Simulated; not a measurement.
Values are calculated unless marked as measured or tabulated.
Gd+, configuration [Xe] 4f7 5d0.75 6s1 6p0.25 (fractional occupations, a model configuration).

Level of theory: Dirac Kohn-Sham, LDA (Slater exchange, Perdew-Wang correlation), spin-unpolarised, spherical densities, finite nucleus; open shells fill j = l - 1/2 first; Fermi nuclear charge, rms radius 5.1569 fm (a radial shooting solver on a logarithmic mesh with Libxc functionals).

Energy parts (eV):
part                      energy
total                 -306712.51
kinetic                334330.00
electron-nucleus      -753178.78
Hartree                118720.73
exchange-correlation    -6584.46

Orbitals (lengths in bohr, moments of r in powers of bohr; r(max) is where P^2 peaks):
| orbital | occ. | eigenvalue (eV) | <r^4> | r(max) |
|---|---|---|---|---|
| 1s1/2 | 2 | -50001.85 | 1.144e-06 | 0.01393 |
| 2s1/2 | 2 | -8258.874 | 0.0001813 | 0.07924 |
| 2p1/2 | 2 | -7846.408 | 0.0001120 | 0.05982 |
| 2p3/2 | 4 | -7151.395 | 0.0001471 | 0.06565 |
| 3s1/2 | 2 | -1835.575 | 0.007060 | 0.2247 |
| 3p1/2 | 2 | -1656.229 | 0.006411 | 0.2118 |
| 3p3/2 | 4 | -1513.732 | 0.007860 | 0.2242 |
| 3d3/2 | 4 | -1202.564 | 0.005686 | 0.1779 |
| 3d5/2 | 6 | -1171.485 | 0.006056 | 0.1814 |
| 4s1/2 | 2 | -374.7299 | 0.1741 | 0.5161 |
| 4p1/2 | 2 | -304.9051 | 0.1979 | 0.5202 |
| 4p3/2 | 4 | -273.0261 | 0.2428 | 0.5467 |
| 4d3/2 | 4 | -157.7023 | 0.3471 | 0.5542 |
| 4d5/2 | 6 | -151.9408 | 0.3709 | 0.5628 |
| 4f5/2 | 6 | -16.2974 | 2.642 | 0.5641 |
| 4f7/2 | 1 | -15.5413 | 2.856 | 0.5691 |
| 5s1/2 | 2 | -56.9026 | 5.907 | 1.195 |
| 5p1/2 | 2 | -37.5702 | 9.891 | 1.300 |
| 5p3/2 | 4 | -33.1415 | 12.76 | 1.378 |
| 5d3/2 | 0.75 | -9.3563 | 99.78 | 1.899 |
| 5d5/2 | 0 | -9.0314 | 110.0 | 1.944 |
| 6s1/2 | 1 | -9.8862 | 313.0 | 3.171 |
| 6p1/2 | 0.25 | -6.4765 | 709.1 | 3.860 |
| 6p3/2 | 0 | -6.0383 | 859.9 | 4.082 |

The highest occupied level is 6p1/2 at -6.476 eV. The configuration is held as typed, so some empty levels lie below it. The electron density at the nucleus is 6.259e+05 e/bohr^3. The density falls to 0.001 e/bohr^3 at r = 4.70 bohr. Summed over all electrons, <r^2> = 61.65 bohr^2, which gives a Langevin (diamagnetic) susceptibility term of -48.8 x 10^-6 cm^3/mol.

Time and hardware: the calculation behind this needed 0.2 s (wall time) on one thread (processor not recorded).
